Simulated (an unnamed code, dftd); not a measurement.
System: C3H2F2, charge 0, singlet. C3H2F2 (1,3-difluoropropa-1,2-diene, SMILES FC=C=CF).
B3LYP-D3(BJ)/def2-TZVP minimum from the unnamed code:
```xyz
7

F      2.0983     0.6173    -0.5035
C      1.3080    -0.2150     0.2049
C      0.0279    -0.2993     0.0107
C     -1.2446    -0.4664    -0.1806
F     -2.1794     0.2539     0.4724
H      1.8690    -0.7808     0.9383
H     -1.6868    -1.1763    -0.8685
```
Charge 0, spin multiplicity 1.

Quantity: enthalpy of formation at 298 K (by atomisation, with harmonic B3LYP-D3(BJ) thermal terms and the atoms' measured values of the G2/97 table; no spin-orbit terms), in kcal/mol. Radicals and triplets start from unrestricted determinants; spin-orbit coupling is neglected. Cores are frozen in correlated methods. Rows without X2C or -DK are non-relativistic. CBS(X,Y): correlation extrapolated as X^-3, Hartree-Fock from the larger set. A bracket is a step between two methods taken in the basis named. The functionals are non-relativistic, so their misses hold any scalar relativity. Double hybrids freeze cores in their MP2 part. '+ core + X2C': CCSD(T) terms for core correlation (cc-pwCVTZ) and scalar relativity (cc-pVTZ-DK). Where a partner has so few electrons that a lower coupled-cluster level is exact, that level stands in. The restricted determinant of C3H2F2 (FC=C=CF, singlet) is unstable towards broken spin symmetry in at least one set run.

| level | program | enthalpy of formation at 298 K (kcal/mol) | difference against the last row |
|---|---|---|---|
| r2SCAN-D3(BJ)/def2-TZVPD | unnamed code + dftd3 | -44.2 | -6.0 |
| r2SCAN-D4/def2-TZVPD | unnamed code + dftd4 | -44.2 | -6.0 |
| CAM-B3LYP/def2-TZVPD | unnamed code | -40.2 | -2.0 |
| wB97X-V/def2-TZVPD | unnamed code | -36.5 | 1.7 |
| B2GP-PLYP-D4/def2-TZVPD | unnamed code + dftd4 | -29.2 | 9.0 |
| CCSD/cc-pVQZ | unnamed code | -8.5 | 29.7 |
| CCSD(T)/CBS(cc-pVTZ,cc-pVQZ) + core + X2C | unnamed code | -37.0 | 1.2 |
| CCSDT(Q)/cc-pVDZ | unnamed code | 27.4 | 65.6 |
| CCSD(T)/CBS(cc-pVTZ,cc-pVQZ) + [CCSDT(Q) - CCSD(T)]/cc-pVDZ + core + X2C | unnamed code | -38.2 | 0.0 |
